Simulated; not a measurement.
The numbers below are computed, except where a source is named.
Fractional charge and spin in the 6s shell of mendelevium: the spin-up occupation runs from 0 to 1 and the spin-down occupation from 0 to 1; the fullest corner is Md2+, [Xe] 4f14 5d10 5f(up 6.5, down 6.5) 6p6 6s(up 1, down 1). Level of theory: scalar-relativistic Kohn-Sham, PBE, spin-polarised, spherical densities, finite nucleus; Fermi nuclear charge, rms radius of each element as measured or else 0.836 A^(1/3) + 0.57 fm (a radial shooting solver on a logarithmic mesh with Libxc functionals). Energy (eV) minus the two flat planes that join the four corners (they meet along the diagonal where the two added fractions sum to one electron); zero is where a piecewise linear energy would lie.

\begin{tabular}{lrrr}
down \ up & 0 & 0.5 & 1 \\ \hline
0 & 0.000 & -1.890 & 0.000 \\
0.5 & -1.890 & 0.202 & -1.781 \\
1 & 0.000 & -1.781 & 0.000 \\
\end{tabular}

Corners above the fullest one (they belong to Md3+ and the next ion): (up 1, down 0) 83.649 eV, (up 0, down 1) 83.649 eV, (up 0, down 0) 182.81 eV. With half an added electron in each spin the energy lies 0.202 eV from the planes, and with half an added electron in spin up alone -1.890 eV. The planes are only a guide here: the flat-plane condition holds for ground states with one frontier orbital, while this shell lies below other occupied shells, so the corners above the fullest one are inner-hole states and not the ground states of those ions.

Time and hardware: 6 timed runs behind this needed 0.35 to 0.38 s of wall time each (median 0.38 s), on one thread (processor not recorded).
